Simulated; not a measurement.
Reactions of C4H6S (`C#CCCS`).

Gas-phase electronic energies from the program, PBE0-D4/def2-TZVP geometries. CCSD(T)/CBS is the MP2 limit (def2-TZVPP, def2-QZVPP) plus CCSD(T) − MP2 in def2-TZVPP, frozen cores. This one scheme is used for every species. Functionals use def2-TZVPP. def2 core potentials past Kr. For Te outer-core shells are correlated without core-valence functions, which leaves a few kJ/mol of doubt a bond. Each species was taken in one conformer, which may not be the lowest.

| reaction | CCSD(T)/CBS(def2) (kJ/mol) |
| --- | --- |
| `C#CCCS` + CH₃SH → `SCCCS` + `C#C` | 16 |
| `C#CCCS` + `O=CO` → `C#CCOC=O` + CH₃SH | ? |
| `C#CCCS` + `N=CO` → `C#C/N=C/O` + `CCS` | 33 |
| `C#CCCS` + NH₃ → `C#CCCN` + H₂S | 27 |
| `C#CCCS` + `BO` → `BOCCS` + `C#C` | ? |
| `C#CCCS` + H₂Te → `SC[TeH]` + `C#CC` | -2 |
| `C#CCCS` + H₂O → `C#CCO` + CH₃SH | 67 |
| `C#CCCS` + `CCS` → `CCSCS` + `C#CC` | 9 |

Question: Fill in the missing values. (Best estimate.)

Answer: The calculation gave: `C#CCCS` + `O=CO` → `C#CCOC=O` + CH₃SH: +58.0 kJ/mol; `C#CCCS` + `BO` → `BOCCS` + `C#C`: +59.6 kJ/mol.

Largest T1 diagnostic: 0.016, for `O=CO`.

Wall-clock times of runs on species here (3 to 13 atoms): PBE0-D4/def2-TZVPP single point (20 runs), 0.2 to 5.5 s each; PBE0-D4/def2-TZVP vibrational analysis (17 runs), 0.8 s to 2.9 min each. They ran on 2 to 4 threads of various AMD EPYC, Arm Neoverse and Intel Xeon processors (where recorded). Some hosts were shared, so the times are rough. The program was a development build.
